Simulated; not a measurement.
The same hydrolysis along the group Cl, Br, I.

Gas-phase electronic energies from the program, PBE0-D4/def2-TZVP geometries. CCSD(T)/CBS adds triple-zeta CCSD(T) − MP2 to the extrapolated MP2 energy (def2 sets, frozen cores). This one scheme is used for every species. Elements past krypton have def2 core potentials. For Br, I outer-core shells are correlated without core-valence functions, which leaves a few kJ/mol of doubt a bond. Scalar relativity is left out up to krypton. One conformer a species, not always the lowest.

Task: Order these by ΔE at CCSD(T)/CBS, lowest first. (Best estimate.)
A. `BrC1BC1` + H₂O → `OC1BC1` + HBr
B. `ClC1BC1` + H₂O → `OC1BC1` + HCl
C. `IC1BC1` + H₂O → `OC1BC1` + HI

Result: B (+0.37 eV), A (+0.52 eV), C (+0.74 eV).

Largest T1 diagnostic: 0.011, for `OC1BC1`.

Wall times of runs on species here: PBE0-D4/def2-TZVP vibrational analysis (8 runs), 0.8 s to 2.2 min each. They ran on 2 threads of various AMD EPYC, Arm Neoverse and Intel Xeon processors (where recorded). Some shared hosts; development build.
